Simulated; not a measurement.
Th4+, 86 electrons, occupied as [Xe] 4f14 5d9.75 6s2 6p6 5f0.25 (fractional occupations, a model configuration).

Calculated with a radial shooting solver on a logarithmic mesh with Libxc functionals: scalar-relativistic Kohn-Sham, LDA (Slater exchange, Perdew-Wang correlation), spin-polarised, spherical densities, point nucleus; open shells are filled with parallel spins first (spin-orbit coupling, left out, can overturn this in heavy ions).

Energy parts (hartree):
part                       energy
total                 -26431.0268
kinetic                30837.5754
electron-nucleus      -66591.1491
Hartree                 9761.6541
exchange-correlation    -439.1072

Orbitals (lengths in bohr, moments of r in powers of bohr; r(max) is where P^2 peaks):
| orbital | occ. | eigenvalue (hartree) | <r> | r(max) | <r^2> |
|---|---|---|---|---|---|
| 1s up | 1 | -4043.043 | 0.01409 | 0.008444 | 0.0002782 |
| 1s down | 1 | -4043.043 | 0.01409 | 0.008444 | 0.0002782 |
| 2s up | 1 | -750.8227 | 0.05921 | 0.04994 | 0.004171 |
| 2s down | 1 | -750.8210 | 0.05921 | 0.04994 | 0.004171 |
| 2p up | 3 | -628.4708 | 0.05488 | 0.04244 | 0.003691 |
| 2p down | 3 | -628.4693 | 0.05488 | 0.04244 | 0.003691 |
| 3s up | 1 | -189.1349 | 0.1528 | 0.1412 | 0.02673 |
| 3s down | 1 | -189.1332 | 0.1528 | 0.1412 | 0.02673 |
| 3p up | 3 | -154.9958 | 0.1566 | 0.1435 | 0.02845 |
| 3p down | 3 | -154.9941 | 0.1566 | 0.1435 | 0.02845 |
| 3d up | 5 | -124.4136 | 0.1422 | 0.1171 | 0.02365 |
| 3d down | 5 | -124.4116 | 0.1422 | 0.1171 | 0.02365 |
| 4s up | 1 | -48.48509 | 0.3318 | 0.3149 | 0.1242 |
| 4s down | 1 | -48.48282 | 0.3318 | 0.3149 | 0.1242 |
| 4p up | 3 | -37.32605 | 0.3567 | 0.3357 | 0.1445 |
| 4p down | 3 | -37.32383 | 0.3567 | 0.3357 | 0.1444 |
| 4d up | 5 | -25.77759 | 0.3708 | 0.3391 | 0.1583 |
| 4d down | 5 | -25.77505 | 0.3708 | 0.3391 | 0.1583 |
| 4f up | 7 | -13.40398 | 0.3702 | 0.2958 | 0.1610 |
| 4f down | 7 | -13.40104 | 0.3701 | 0.2959 | 0.1609 |
| 5s up | 1 | -11.68901 | 0.6963 | 0.6588 | 0.5418 |
| 5s down | 1 | -11.67901 | 0.6961 | 0.6587 | 0.5415 |
| 5p up | 3 | -8.27296 | 0.7838 | 0.7319 | 0.6892 |
| 5p down | 3 | -8.26135 | 0.7836 | 0.7318 | 0.6890 |
| 5d up | 5 | -4.60406 | 0.9260 | 0.8334 | 0.9731 |
| 5d down | 4.75 | -4.59159 | 0.9260 | 0.8332 | 0.9734 |
| 6s up | 1 | -2.91186 | 1.509 | 1.401 | 2.536 |
| 6s down | 1 | -2.90359 | 1.511 | 1.401 | 2.540 |
| 6p up | 3 | -2.04315 | 1.802 | 1.650 | 3.621 |
| 6p down | 3 | -2.03717 | 1.804 | 1.652 | 3.630 |
| 5f up | 0.25 | -1.35628 | 1.439 | 1.128 | 2.458 |
| 5f down | 0 | -1.34660 | 1.444 | 1.129 | 2.476 |

The highest occupied level is 5f up at -36.906 eV. Spin moment in Bohr magnetons: 0.5. The density falls to 0.001 e/bohr^3 at r = 3.49 bohr. Summed over all electrons, <r^2> = 47.59 bohr^2, which gives a Langevin (diamagnetic) susceptibility term of -37.7 x 10^-6 cm^3/mol.

Run time: the calculation behind this took 0.44 s (wall time) on one thread (processor not recorded).
